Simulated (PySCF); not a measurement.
Input for PySCF:
```python
from pyscf import gto, scf, dft

mol = gto.M(
    atom='''
C     1.09680634   -0.69203971    0.74283602
C     1.46511471   -0.16542108   -0.39694795
C     0.25715990    0.70668960   -0.82393668
C    -0.86545773   -0.27256305   -1.11809504
C    -1.19325300   -0.85620363    0.02657574
C    -0.30187962   -0.26459932    1.10797380
C    -0.19812854    1.18160991    0.57202127
H     2.35681440   -0.27313925   -0.97806664
H     0.47183494    1.45696776   -1.57983187
H    -1.25589036   -0.44934320   -2.10207177
H    -1.91225754   -1.63132774    0.20914197
H    -0.61524824   -0.41222483    2.13605884
H     0.54860400    1.78133171    1.09066769
H    -1.15602971    1.70289907    0.56153867
''',
    basis='sto-3g',
    spin=1,
    verbose=4,
)

mf = dft.UKS(mol)
mf.xc = 'b3lyp'
mf = mf.density_fit(auxbasis='def2-universal-jkfit')
mf.kernel()
```

### Question
Predict the Mulliken (on the basis functions themselves) charges in atom order from DF-B3LYP/STO-3G (PySCF).

### Answer
C1 0.00, C2 -0.13, C3 -0.06, C4 -0.09, C5 -0.09, C6 -0.08, C7 -0.12, H8 0.08, H9 0.08, H10 0.08, H11 0.08, H12 0.08, H13 0.08, H14 0.08

### Question
Give the <S^2> at the level DF-B3LYP/STO-3G.

### Answer
0.767

### Question
What is the computed dipole moment (DF-B3LYP/STO-3G)?

### Answer
0.64 D

### Question
Estimate the HOMO energy that DF-B3LYP/STO-3G returns for this input.

### Answer
-4.39 eV

These values belong to the state on which the SCF converged, which isn't shown to be the lowest.
